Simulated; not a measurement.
Reaction (redistribution): `CC(F)[SiH2]F` + `N[SiH2]S` → `CC(F)[SiH3]` + `N[SiH](F)S`

Program: an electronic-structure code. Geometries: PBE0-D4/def2-TZVP. ΔE: electronic, gas phase. CCSD(T)/CBS adds triple-zeta CCSD(T) − MP2 to the extrapolated MP2 energy (def2 sets, frozen cores). Functionals use def2-TZVPP. B3LYP here is the variant with VWN-RPA as its local correlation; programs differ in this. One conformer a species, not always the lowest.

Problem. Is it downhill or uphill in electronic energy at CCSD(T)/CBS, and by how much? (Estimate.)

Solution. The calculation gave: Downhill: ΔE = -27.9 kJ/mol.

Problem. What do these levels give: r2SCAN-D4, B3LYP-D4, ωB97X-V, B2PLYP, PBE, PBE0, B3LYP, HF/def2-TZVPP, MP2/def2-TZVPP, HF/def2-QZVPP, MP2/def2-QZVPP, HF/CBS(def2)? (An estimate is asked.)

Solution. The calculation gave: r2SCAN-D4 -30.0, B3LYP-D4 -28.0, ωB97X-V -28.4, B2PLYP -27.6, PBE -28.8, PBE0 -28.4, B3LYP -26.8, HF/def2-TZVPP -24.1, MP2/def2-TZVPP -28.1, HF/def2-QZVPP -23.8, MP2/def2-QZVPP -27.6, HF/CBS(def2) -23.7 kJ/mol.

Largest T1 diagnostic among the species: 0.011.

In def2-TZVPP, CCSD(T) changes the Hartree–Fock value by −4.5 kJ/mol (the triples alone add −0.8 kJ/mol) and MP2 changes it by −4.0 kJ/mol.

Wall-clock times of runs on species here (8 to 11 atoms): PBE0-D4/def2-TZVPP single point (4 runs), 2.3 to 4.3 s each; CCSD(T)/def2-TZVPP single point (4 runs), 33 s to 7.9 min each. They ran on 2 to 4 threads of Arm Neoverse V1 or Arm Neoverse V2. The hosts were shared, and the program was a development build.
